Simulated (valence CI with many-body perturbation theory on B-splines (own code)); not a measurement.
**Level structure of Lv¹¹⁺**

Level of theory: valence CI with perturbative core correlation (CI+MBPT): five valence electrons over a frozen Dirac-Fock core [Rn] 5f14, a basis of 7 s, 7 p, 8 d, 6 f, 4 g, 1 h functions for each j, with the one-electron correlation potential Σ1, the two-electron term Σ2, the three-electron term Σ3, Breit, model QED; selected CI, second order for the rest, scaled by the run's own slope (own B-spline code, finite nucleus).

No measured levels were compared; by estimate terms of the open shell hold to 2 to 4 % of their energy, and close levels can change places. Among the levels kept, up to 1200 cm⁻¹ of a level comes from second order outside the variational space, and about a tenth of that is noise between levels of different J, which matters for small intervals. Excitations out of the core, of the other parity, are not computed and may begin above about 45.6 eV (a cautious bound); beyond it only levels of the ground parity were kept, without lifetimes. The start configuration was taken from a lighter ion of the sequence.

Levels 91 to 125 of 125, with energies above the lowest level, (6d3/2^4 6d5/2) J=5/2. "Leading %" is the weight of the configuration and term that name the level; weights of strongly mixed levels are sums over their largest components and can fall short. In the jj column 3d3/2^4 stands for four electrons in 3d with j = 3/2. Lifetimes count E1, E2, E3, M1 and M2 decay at the calculated energies, and are blank where another channel may lead or the interval is too uncertain; long ones can be off by a factor of two.

```tsv
No.	Configuration	Term	J	E (cm⁻¹)	Leading %	g	Lifetime	Second component	Leading jj
91	6d4.7p	2H°	9/2	340290	24	1.034	405 ps	16 % 6d4.7p 4I°	6d3/2^3 6d5/2 7p1/2 (96 %)
92	6d4.7p	2G°	7/2	341740	19	1.066	206 ps	11 % 6d4.7p 4G°	6d3/2^3 6d5/2 7p1/2 (94 %)
93	6d4.7p	4P°	3/2	344420	25	1.464	65.7 ps	20 % 6d4.7p 6D°	6d3/2^3 6d5/2 7p1/2 (88 %)
94	6d4.7s	4P	3/2	345570	60	1.478	13.7 μs	15 % 6d4.7s 2D	6d3/2 6d5/2^3 7s (91 %)
95	6d4.7s	4F	7/2	346690	42	1.134	19.3 μs	35 % 6d4.7s 2F	6d3/2 6d5/2^3 7s (96 %)
96	6d4.7s	2S	1/2	346800	70	1.851	16.7 μs	11 % 6d4.7s 2P	6d3/2 6d5/2^3 7s (72 %)
97	6d4.7s	2G	9/2	349730	73	1.146	17.5 μs	18 % 6d4.7s 4F	6d3/2 6d5/2^3 7s (95 %)
98	6d4.7p	2F°	7/2	350340	23	1.121	58.6 ps	10 % 6d4.7p 4D°	6d3/2^3 6d5/2 7p1/2 (93 %)
99	6d4.7s	2F	5/2	352420	61	0.956	15.4 μs	23 % 6d4.7s 4F	6d3/2 6d5/2^3 7s (93 %)
100	6d4.7p	2D°	5/2	353490	19	1.256	42.2 ps	17 % 6d4.7p 2F°	6d3/2^3 6d5/2 7p1/2 (90 %)
101	6d4.7s	2D	5/2	353620	60	1.252	16.5 μs	22 % 6d4.7s 4P	6d3/2 6d5/2^3 7s (82 %)
102	6d4.7s	2G	7/2	355850	46	1.013	16.6 μs	44 % 6d4.7s 2F	6d3/2 6d5/2^3 7s (93 %)
103	6d4.7s	2P	1/2	356590	62	1.170	13.2 μs	20 % 6d4.7s 4P	6d3/2 6d5/2^3 7s (86 %)
104	6d4.7s	2D	3/2	360090	47	1.028	9.07 μs	40 % 6d4.7s 2P	6d3/2 6d5/2^3 7s (88 %)
105	6d3.7s2	4F	3/2	366790	47	0.697	168 ns	33 % 6d3.7s2 2D	6d3/2^3 7s^2 (91 %)
106	6d4.7s	4F	9/2	381300	42	1.229		25 % 6d4.7s 2G	6d5/2^4 7s (93 %)
107	6d4.7s	2F	7/2	392760	43	1.101		24 % 6d4.7s 2G	6d5/2^4 7s (94 %)
108	6d4.7s	2D	5/2	395880	45	1.228		16 % 6d4.7s 2F	6d5/2^4 7s (84 %)
109	6d4.7s	2D	3/2	398430	48	0.954		22 % 6d4.7s 2P	6d5/2^4 7s (91 %)
110	6d3.7s2	4F	5/2	414990	82	1.057		13 % 6d3.7s2 2D	6d3/2^2 6d5/2 7s^2 (95 %)
111	6d3.7s2	4P	3/2	422390	38	1.208		28 % 6d3.7s2 4F	6d3/2^2 6d5/2 7s^2 (94 %)
112	6d4.7s	2S	1/2	424430	47	1.848		25 % 6d4.7s 4P	6d5/2^4 7s (87 %)
113	6d3.7s2	2G	7/2	427020	45	1.059		36 % 6d3.7s2 4F	6d3/2^2 6d5/2 7s^2 (92 %)
114	6d3.7s2	2H	9/2	427300	44	1.047		40 % 6d3.7s2 2G	6d3/2^2 6d5/2 7s^2 (96 %)
115	6d3.7s2	4P	1/2	428670	56	1.851		39 % 6d3.7s2 2P	6d3/2^2 6d5/2 7s^2 (95 %)
116	6d3.7s2	4P	5/2	452220	39	1.286		36 % 6d3.7s2 2D	6d3/2^2 6d5/2 7s^2 (89 %)
117	6d3.7s2	4F	7/2	474960	60	1.111		34 % 6d3.7s2 2G	6d3/2 6d5/2^2 7s^2 (95 %)
118	6d3.7s2	4F	9/2	479580	51	1.144		40 % 6d3.7s2 2H	6d3/2 6d5/2^2 7s^2 (95 %)
119	6d3.7s2	4P	3/2	486030	40	1.135		37 % 6d3.7s2 2D	6d3/2 6d5/2^2 7s^2 (96 %)
120	6d3.7s2	2P	1/2	488760	57	1.484		39 % 6d3.7s2 4P	6d3/2 6d5/2^2 7s^2 (96 %)
121	6d3.7s2	2H	11/2	490260	98	1.090			6d3/2 6d5/2^2 7s^2 (98 %)
122	6d3.7s2	4P	5/2	491170	36	1.266		33 % 6d3.7s2 2D	6d3/2 6d5/2^2 7s^2 (89 %)
123	6d3.7s2	2D	5/2	500410	50	1.106		34 % 6d3.7s2 2F	6d3/2 6d5/2^2 7s^2 (94 %)
124	6d3.7s2	2F	7/2	501310	78	1.097		18 % 6d3.7s2 2G	6d3/2 6d5/2^2 7s^2 (94 %)
125	6d3.7s2	2D	3/2	521050	71	0.928		21 % 6d3.7s2 2P	6d3/2 6d5/2^2 7s^2 (89 %)
```

Where two levels of one J and parity lie close, their mixing, g and order are uncertain.

Timing: the calculation behind this needed 19 min of wall time on one thread of Intel Xeon at 2.3 GHz. The host was shared, so the time is rough.
